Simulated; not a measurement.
The structure below was handed to an optimiser as a first guess. Ga(Me)2(NH2), multiplicity 1.

```xyz
12

Ga     0.1216    -0.0202     0.0748
C     -1.4036    -1.3980    -0.0403
H     -1.0597    -2.3342    -0.4626
H     -2.2135    -1.0413    -0.7081
H     -1.8001    -1.6004     0.9186
C      0.2446     1.7616    -0.8435
H      0.8843     1.6979    -1.7281
H      0.6029     2.5329    -0.1958
H     -0.7380     2.0551    -1.2629
N      1.4487    -0.4335     1.2457
H      2.2348     0.1420     1.3889
H      1.6779    -1.3619     1.6134
```
Charge 0, spin multiplicity 1.

Where does a relaxation with PBE0/def2-TZVP, unrestricted take it?

After 32 energy evaluations the energy has fallen by 4.05 kcal/mol and the intended bonds are there, in a shape that is trigonal planar. The end point (C1): probably a shallow saddle point (48i cm⁻¹; another run reaches a lower structure with the same bonds). The lowest imaginary mode moves mainly H3, H5, H4.
A push along the imaginary mode changes the energy by only 0.00 kcal/mol: the bonds are those of the previous point, in a shape that is trigonal planar (now against before: nearly the same geometry). The end point (C1): first-order saddle, 55i cm⁻¹. The lowest imaginary mode moves mainly H5, H3, H4.
Followed downhill from there, the structure relaxes by a further 0.12 kcal/mol and now the bonds are those of the previous point, in a shape that is trigonal planar (now against before: another conformation, H–C–Ga–N torsions 0/1/119/120/121/122° against 1/55/64/120/121/176°). The end point (C2v): minimum.

Final geometry:
Distances (Å): Ga1–C2 1.968, Ga1–C6 1.968, Ga1–N10 1.825, C2–H3 1.091, C2–H4 1.093, C2–H5 1.093, C6–H7 1.093, C6–H8 1.091, C6–H9 1.093, N10–H11 1.006, N10–H12 1.006; angles (°): C2–Ga1–C6 126.1, C2–Ga1–N10 117.0, C6–Ga1–N10 117.0, Ga1–C2–H3 111.8, Ga1–C2–H4 110.6, Ga1–C2–H5 110.6, H3–C2–H4 108.3, H3–C2–H5 108.3, H4–C2–H5 107.1, Ga1–C6–H7 110.6, Ga1–C6–H8 111.8, Ga1–C6–H9 110.7, H7–C6–H8 108.3, H7–C6–H9 107.1, H8–C6–H9 108.3, Ga1–N10–H11 124.2, Ga1–N10–H12 124.2, H11–N10–H12 111.5.

No other multiplicity that converged ends lower. At the end point <S²> = 0.00. Bonds are judged by distance (1.2 times the sum of covalent radii, 1.32 for bridging hydrogen, 1.5 where pieces are held stiffly; atoms across a flat four-ring of two O, N, S or halogen bridges, and doubly bridged s-block atoms, are not joined).
